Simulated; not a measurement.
In+, 48 electrons, occupied as [Kr] 4d10 5s2. All-electron calculation, scalar-relativistic Kohn-Sham, r2SCAN, spin-polarised, spherical densities, finite nucleus; meta-GGA in the generalised Kohn-Sham scheme; Fermi nuclear charge, rms radius 4.6156 fm. Program: a radial shooting solver on a logarithmic mesh with Libxc functionals.

Unscreened Slater integrals over Kohn-Sham orbitals (eV). They are taken over the spin-up orbitals.

| integral | value |
|---|---|
| F0(5s,5s) | 9.8919 |
| F0(5s,4d) | 12.159 |
| G2(5s,4d) | 1.7472 |
| F0(5s,4p) | 12.505 |
| G1(5s,4p) | 0.74968 |
| F0(5s,4s) | 12.598 |
| G0(5s,4s) | 0.49866 |
| F0(4d,4d) | 21.034 |
| F2(4d,4d) | 10.467 |
| F4(4d,4d) | 6.8519 |
| F0(4d,4p) | 23.338 |
| F2(4d,4p) | 11.591 |
| G1(4d,4p) | 14.653 |
| G3(4d,4p) | 8.9794 |
| F0(4d,4s) | 24.052 |
| G2(4d,4s) | 10.908 |
| F0(4p,4p) | 26.510 |
| F2(4p,4p) | 13.918 |
| F0(4p,4s) | 27.556 |
| G1(4p,4s) | 18.740 |
| F0(4s,4s) | 28.751 |

The calculation behind this took 0.19 s of wall time on one thread (processor not recorded).
